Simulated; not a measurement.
Reactions of `[SiH3][SiH2][SiH2][SiH2][SiH2][SiH3]`.

Program: an electronic-structure code. Geometries: PBE0-D4/def2-TZVP. ΔE: electronic, gas phase. CCSD(T)/CBS adds triple-zeta CCSD(T) − MP2 to the extrapolated MP2 energy (def2 sets, frozen cores). This one scheme is used for every species. For Ge outer-core shells are correlated without core-valence functions, which leaves a few kJ/mol of doubt a bond. Scalar relativity is left out up to krypton. One conformer a species, not always the lowest.

Task: Order these by ΔE at CCSD(T)/CBS, lowest first. (An estimate is asked.)
A. `[SiH3][SiH2][SiH2][SiH2][SiH2][SiH3]` + `[SiH3][GeH3]` → `[SiH3][SiH2][SiH2][SiH2][GeH2][SiH3]` + `[SiH3][SiH3]`
B. `[SiH3][SiH2][SiH2][SiH2][SiH2][SiH3]` + `[GeH3][NH][GeH3]` → `[SiH3][SiH2][NH][GeH3]` + `[SiH3][SiH2][SiH2][SiH2][GeH3]`
C. `[SiH3][SiH2][SiH2][SiH2][SiH2][SiH3]` + H₂ → `[SiH3][SiH2][SiH2][SiH3]` + `[SiH3][SiH3]`
D. `[SiH3][SiH2][SiH2][SiH2][SiH2][SiH3]` + SiH₄ → `[SiH3][SiH2][SiH2][SiH3]` + `[SiH3][SiH2][SiH3]`
E. `[SiH3][SiH2][SiH2][SiH2][SiH2][SiH3]` + `N[SiH2]F` → `F[SiH2]N[SiH2][SiH3]` + `[SiH3][SiH2][SiH2][SiH3]`
F. `[SiH3][SiH2][SiH2][SiH2][SiH2][SiH3]` + `O[SiH2]S` → `[SiH3][SiH2]O[SiH2]S` + `[SiH3][SiH2][SiH2][SiH3]`
G. `[SiH3][SiH2][SiH2][SiH2][SiH2][SiH3]` + `C=O` → `O=C[SiH2][SiH2][SiH3]` + `[SiH3][SiH2][SiH3]`

Result: F (-77.2 kJ/mol), B (-51.5 kJ/mol), E (-27.8 kJ/mol), A (-16.8 kJ/mol), C (-0.4 kJ/mol), D (+11.7 kJ/mol), G (+35.4 kJ/mol).

Largest T1 diagnostic: 0.016, for `O=C[SiH2][SiH2][SiH3]`.

Wall-clock times of runs on species here (2 to 20 atoms): PBE0-D4/def2-TZVP relaxation (17 runs), 0.15 s to 2.3 min each on 2 to 4 threads, plus one NVIDIA H100 GPU for 3 of the runs; PBE0-D4/def2-TZVP vibrational analysis (11 runs), 0.15 s to 3.4 min each on 2 to 4 threads. They ran on various AMD EPYC, Arm Neoverse and Intel Xeon processors (where recorded). Some hosts and some GPUs were shared, so the times are rough. The program was a development build.
